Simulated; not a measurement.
All numbers were calculated with an electronic-structure code.

C₅HF₇O₂Zn, SMILES `[F][Zn-]1[O]C(C(F)(F)F)=CC(C(F)(F)F)=[O+]1` at its PBE0-D4/def2-TZVP geometry, where that method's forces vanish. The species carries charge 0 and has multiplicity 1.

```json
{"atom": "F1", "x (Å)": "3.428", "y (Å)": "0.847", "z (Å)": "-2.607"}
{"atom": "Zn2", "x (Å)": "2.053", "y (Å)": "0.507", "z (Å)": "-1.562"}
{"atom": "O3", "x (Å)": "1.905", "y (Å)": "-0.001", "z (Å)": "0.304"}
{"atom": "C4", "x (Å)": "0.811", "y (Å)": "-0.205", "z (Å)": "0.888"}
{"atom": "C5", "x (Å)": "0.981", "y (Å)": "-0.594", "z (Å)": "2.367"}
{"atom": "F6", "x (Å)": "1.709", "y (Å)": "-1.703", "z (Å)": "2.458"}
{"atom": "F7", "x (Å)": "-0.186", "y (Å)": "-0.812", "z (Å)": "2.970"}
{"atom": "F8", "x (Å)": "1.610", "y (Å)": "0.380", "z (Å)": "3.017"}
{"atom": "C9", "x (Å)": "-0.473", "y (Å)": "-0.118", "z (Å)": "0.360"}
{"atom": "C10", "x (Å)": "-0.707", "y (Å)": "0.229", "z (Å)": "-0.967"}
{"atom": "C11", "x (Å)": "-2.159", "y (Å)": "0.303", "z (Å)": "-1.470"}
{"atom": "F12", "x (Å)": "-3.041", "y (Å)": "0.010", "z (Å)": "-0.517"}
{"atom": "F13", "x (Å)": "-2.331", "y (Å)": "-0.553", "z (Å)": "-2.473"}
{"atom": "F14", "x (Å)": "-2.419", "y (Å)": "1.530", "z (Å)": "-1.913"}
{"atom": "O15", "x (Å)": "0.136", "y (Å)": "0.505", "z (Å)": "-1.857"}
{"atom": "H16", "x (Å)": "-1.315", "y (Å)": "-0.326", "z (Å)": "1.000"}
```

Problem. For each bond, give half the difference of the two atoms' forces along it (eV/Å; positive pushes the atoms apart) under PBE-D4, r2SCAN-D4, B3LYP-D4, ωB97M-V in def2-TZVPP. (Estimate.)

Solution. The calculation gave: 
```json
{"bond": "F1–Zn2", "length (Å)": "1.760", "PBE-D4": "0.16", "r2SCAN-D4": "-0.08", "B3LYP-D4": "0.09", "ωB97M-V": "0.03"}
{"bond": "Zn2–O3", "length (Å)": "1.940", "PBE-D4": "-0.23", "r2SCAN-D4": "-0.16", "B3LYP-D4": "-0.05", "ωB97M-V": "0.00"}
{"bond": "O3–C4", "length (Å)": "1.256", "PBE-D4": "0.85", "r2SCAN-D4": "0.47", "B3LYP-D4": "0.26", "ωB97M-V": "0.09"}
{"bond": "C4–C5", "length (Å)": "1.539", "PBE-D4": "-0.47", "r2SCAN-D4": "-0.28", "B3LYP-D4": "-0.21", "ωB97M-V": "-0.06"}
{"bond": "C5–F6", "length (Å)": "1.330", "PBE-D4": "0.62", "r2SCAN-D4": "0.28", "B3LYP-D4": "0.29", "ωB97M-V": "0.14"}
{"bond": "C5–F7", "length (Å)": "1.331", "PBE-D4": "0.59", "r2SCAN-D4": "0.26", "B3LYP-D4": "0.29", "ωB97M-V": "0.15"}
{"bond": "C5–F8", "length (Å)": "1.330", "PBE-D4": "0.62", "r2SCAN-D4": "0.28", "B3LYP-D4": "0.29", "ωB97M-V": "0.14"}
{"bond": "C9–C10", "length (Å)": "1.391", "PBE-D4": "-0.16", "r2SCAN-D4": "-0.06", "B3LYP-D4": "-0.04", "ωB97M-V": "0.00"}
{"bond": "C9–H16", "length (Å)": "1.078", "PBE-D4": "0.07", "r2SCAN-D4": "-0.07", "B3LYP-D4": "-0.12", "ωB97M-V": "-0.14"}
{"bond": "C10–C11", "length (Å)": "1.539", "PBE-D4": "-0.47", "r2SCAN-D4": "-0.28", "B3LYP-D4": "-0.21", "ωB97M-V": "-0.06"}
{"bond": "C10–O15", "length (Å)": "1.256", "PBE-D4": "0.84", "r2SCAN-D4": "0.47", "B3LYP-D4": "0.26", "ωB97M-V": "0.09"}
{"bond": "C11–F12", "length (Å)": "1.331", "PBE-D4": "0.59", "r2SCAN-D4": "0.26", "B3LYP-D4": "0.29", "ωB97M-V": "0.16"}
{"bond": "C11–F13", "length (Å)": "1.330", "PBE-D4": "0.62", "r2SCAN-D4": "0.28", "B3LYP-D4": "0.29", "ωB97M-V": "0.14"}
{"bond": "C11–F14", "length (Å)": "1.330", "PBE-D4": "0.62", "r2SCAN-D4": "0.28", "B3LYP-D4": "0.29", "ωB97M-V": "0.14"}
```

B3LYP here is the variant with VWN-RPA as its local correlation; programs differ in this.

Wall-clock times of runs on this molecule (16 atoms): PBE0-D4/def2-TZVPP single point, 3 s; PBE-D4/def2-TZVPP single point, 3.1 s; B3LYP-D4/def2-TZVPP single point, 3.7 s; B97M-V/def2-TZVPP single point, 4.9 s; PBE0-D4/def2-TZVP relaxation, 77 s; PBE0-D4/def2-TZVP vibrational analysis, 2.5 min. They ran on one NVIDIA H100 GPU, with 11 threads (processor not recorded). The program was a development build.
